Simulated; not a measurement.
Q: The table gives one normalised radial function P(r) = r R(r) of Fl in [Rn] 5f14 6d10 7s2 7p2 (r in bohr). Method: scalar-relativistic Kohn-Sham, BP86, spin-polarised, spherical densities, point nucleus; open shells are filled with parallel spins first (spin-orbit coupling, left out, can overturn this in heavy ions); computed with a radial shooting solver on a logarithmic mesh with Libxc functionals.

| r | P |
|---|---|
| 0.001371 | 0.0001 |
| 0.001888 | 0.0002 |
| 0.002621 | 0.0004 |
| 0.003609 | 0.0009 |
| 0.005011 | 0.0021 |
| 0.0069 | 0.0046 |
| 0.009579 | 0.0102 |
| 0.01319 | 0.0216 |
| 0.01817 | 0.0437 |
| 0.02522 | 0.0838 |
| 0.03473 | 0.1429 |
| 0.04821 | 0.2110 |
| 0.06639 | 0.2391 |
| 0.09216 | 0.1514 |
| 0.1269 | -0.0767 |
| 0.1762 | -0.3032 |
| 0.2426 | -0.2261 |
| 0.3368 | 0.2025 |
| 0.4638 | 0.4719 |
| 0.6439 | 0.1163 |
| 0.8867 | -0.5551 |
| 1.231 | -0.9185 |
| 1.695 | -0.7842 |
| 2.353 | -0.4414 |
| 3.241 | -0.1755 |
| 4.499 | -0.0445 |
| 6.195 | -0.0067 |
| 8.6 | -0.0004 |
| 11.84 | 0.0000 |

Which n and l does it have? It may be an empty orbital.

A: n = 6, l = 2: the number of nodes gives n - l - 1 = 3, the rise at small r (about r^(l+1), flatter next to the nucleus through relativity) gives l, and the extent must fit the shell. The curve is that of 6d up; the table hardly tells the two spins apart. 6d up: eigenvalue -17.154 eV, 3 radial nodes at r = 0.116, 0.293, 0.682 bohr, <r> = 1.55 bohr, 90 % of the charge inside 2.32 bohr.

The calculation behind this needed 0.46 s on one thread (processor not recorded).
